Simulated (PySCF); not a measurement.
A GIAO shielding run with PySCF 2.14.0 with density-fitted response routines (density fitting, non-relativistic, gas phase) on SMILES CC[SiH2]C(Cl)Cl, C3H8Cl2Si:

```
$ OMP_NUM_THREADS=1 python probes_run.py task.json out

{"job": {"kind": "nmr", "xc": "PBE0", "basis": "pcSseg-1"}, "charge": 0, "multiplicity": 1}
C     -2.178482     0.162979    -0.200041
C     -0.702925     0.321140    -0.555381
Si     0.453832    -0.423225     0.748575
C      2.269721    -0.145159     0.159928
Cl     2.591336     1.593074    -0.001129
Cl     2.527487    -0.947708    -1.402164
H     -2.402473     0.654584     0.743144
H     -2.440584    -0.887255    -0.101271
H     -2.808738     0.600976    -0.971533
H     -0.479900     1.382956    -0.681283
H     -0.518062    -0.151318    -1.522679
H      0.304276    -1.874697     0.878998
H      0.358252     0.250656     2.045806
H      3.025583    -0.537477     0.836864
```

Hardware: 1 thread of an Arm Neoverse N1, shared host. The job also computes population analyses, field gradients.

Task: How large is the calculation?

Result: 74 electrons, 163 basis functions and 916 auxiliary functions.

Task: How long does it take, and how much memory does it need?

Result: 37 s of wall time, with 12 SCF cycles and 5 response iterations; peak memory 0.74 GiB. Times on a shared host scatter by some tens of per cent.
